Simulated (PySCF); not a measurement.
## Gas-phase XPS of Cu(CO)(SH), computed

Compound: Cu(CO)(SH), CHCuOS (singlet state).
Structure used (PBE0-D3(BJ)/def2-SVP), in Å, numbered top down from 1:
```
atom  x, y, z in Å
Cu1    0.2302    0.0930   -0.0820
C2     0.2313    0.1049    1.7439
O3     0.2219    0.1090    2.8744
S4     0.2832    0.1023   -2.2206
H5    -0.9667   -0.4093   -2.3157
```

The calculation used delta-SCF UKS SCAN, pcX-2 on the ionised atom (unc-x2c-TZVPall on a metal), pcseg-1 elsewhere, spin-free X2C in PySCF. Binding energies are ΔSCF values: E(core-ionised, relaxed orbitals) − E(ground state) at a fixed geometry, referred to the vacuum level.

Give the core binding energies atom by atom.

```json
{"atom(s)": "S4", "bonded to": "H and Cu", "level": "S 1s", "binding energy (eV)": "2476.03", "2p1/2 (eV)": "–", "count": "1"}
{"atom(s)": "Cu1", "bonded to": "S and C", "level": "Cu 2p3/2", "binding energy (eV)": "939.73", "2p1/2 (eV)": "960.38", "count": "1"}
```

Express the binding energy of S 1s of S4 in atomic units and per mole.

2476.03 eV = 90.9924 Eh = 238901 kJ/mol.

Not every level is listed. The 2p values aren't plain energy differences: one relaxed spin-free 2p hole is combined with a matrix within the shell (ground-state 2p orbital-energy differences and spin–orbit coupling). 2p3/2, the mean of its two sublevels, lies a third of the splitting below the shell's mean and 2p1/2 two thirds above it; the statistical areas are 2:1. 2p1/2 minus 2p3/2 (ligand field included): Cu 20.65 eV. Satellites of the metal's 2p lines aren't described. No level of carbon or oxygen is listed. Geometry: PBE0-D3(BJ)/def2-SVP; no solvent, vibrations or thermal averaging. Metal 2p energies of this one-determinant scheme are less reliable than its 1s energies.

The run took 16 s on one thread, Arm Neoverse V1, shared host.
